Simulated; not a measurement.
```yaml
crystal:
  periodic: [false, false, false]
  atoms:
    - {symbol: Hf, position_ang: [-0.000137, 0.000115, 0.000081]}
    - {symbol: O, position_ang: [0.749159, -0.628870, 1.683737]}
    - {symbol: C, position_ang: [1.307158, -1.103754, 2.865164]}
    - {symbol: H, position_ang: [0.856750, -2.078571, 3.165621]}
    - {symbol: H, position_ang: [1.148258, -0.388814, 3.705884]}
    - {symbol: H, position_ang: [2.406388, -1.260665, 2.762745]}
    - {symbol: O, position_ang: [1.322918, -0.200836, -1.414487]}
    - {symbol: C, position_ang: [2.238163, -0.349978, -2.450234]}
    - {symbol: H, position_ang: [1.950431, -1.184475, -3.131579]}
    - {symbol: H, position_ang: [3.259246, -0.572469, -2.061532]}
    - {symbol: H, position_ang: [2.309734, 0.576008, -3.067342]}
    - {symbol: O, position_ang: [-0.490046, 1.877159, 0.168497]}
    - {symbol: C, position_ang: [-0.811084, 3.221658, 0.316501]}
    - {symbol: H, position_ang: [-0.773220, 3.534538, 1.386117]}
    - {symbol: H, position_ang: [-1.838393, 3.437978, -0.059065]}
    - {symbol: H, position_ang: [-0.104446, 3.873931, -0.247958]}
    - {symbol: O, position_ang: [-1.582383, -1.047114, -0.437511]}
    - {symbol: C, position_ang: [-2.734156, -1.767969, -0.731479]}
    - {symbol: H, position_ang: [-3.068813, -2.375266, 0.141784]}
    - {symbol: H, position_ang: [-2.568864, -2.469019, -1.582618]}
    - {symbol: H, position_ang: [-3.576642, -1.093606, -1.012315]}
basis:
  gaussian: {orbitals: def2-TZVP}
hamiltonian: {xc: {name: HF}}
scf: {omitted_lower_state_checks: [starts]}
```

```sh
$ dft run in.yaml --threads 4 --pin off --events-out ev --progress --plain --max-ram 4787MiB
```

Output, abridged:

```
Functional definition: HF
2688 factors; their error is unknown
mean field evaluation 1: about -13754.4723 eV, gradient 7.0e1 eV
mean field evaluation 2: about -13759.4705 eV, gradient 5.0e1 eV
mean field evaluation 4: about -13763.4834 eV, gradient 7.2e-1 eV
mean field evaluation 8: about -13763.6769 eV, gradient 7.8e-1 eV
mean field -13763.67748724 eV, -505.8058183005 hartree, gradient 1.9e-5 eV, S^2 0.000000; 0 other end points of the search recorded, 0 dependent functions left out
reference -13763.67748724 eV, -505.8058183005 hartree; 40, 40 occupied and 320, 320 virtual orbitals, 2688 factors
Total energy: -13763.67748724 eV, -505.8058183005 hartree
Checks for a lower state left out: starts
```

Hardware: 4 threads of Arm Neoverse N1 on a shared host. Wall time 6.5 s, peak host memory 1.1 GiB.

In the def2 sets Hf takes a core potential; there is no spin–orbit coupling.
